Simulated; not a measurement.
Input (r2SCAN/def2-TZVPD):

Input:
```yaml
crystal:
  periodic: [false, false, false]
  atoms:
    - {symbol: Ge, position_ang: [0.00178174, -0.00229427, 0.34278814]}
    - {symbol: F, position_ang: [0.71184924, 1.29400621, -0.60448421]}
    - {symbol: F, position_ang: [-0.71818432, -1.28584881, -0.61431806]}
basis:
  gaussian:
    orbitals: def2-TZVPD
hamiltonian:
  xc: {name: r2SCAN}
total_charge: -1
magnetization: {spin_polarized: true, initial_magnetization: 1}
```

End of the output:

```
integrals: 0.05 GiB planned
767 factors; their error is unknown
mean field: 0.50 GiB planned
mean field evaluation 1: about -61952.1944 eV, gradient 2.6e1 eV
mean field evaluation 2: about -61947.9002 eV, gradient 4.8e1 eV
mean field evaluation 4: about -61954.4810 eV, gradient 2.2e0 eV
mean field evaluation 8: about -61954.4926 eV, gradient 5.5e-2 eV
mean field evaluation 16: about -61954.4926 eV, gradient 2.1e-5 eV
mean field -61954.49263457 eV, -2276.7856100570 hartree, gradient 1.7e-5 eV, S^2 0.759915; 0 other end points of the search recorded, 0 dependent functions left out
reference -61954.49265460 eV, -2276.7856107933 hartree; 26, 25 occupied and 108, 109 virtual orbitals, 767 factors
Total energy: -61954.49265460 eV, -2276.7856107933 hartree
```

This state (charge -1, doublet) is run at the relaxed geometry of the species with charge 0 and multiplicity 3.
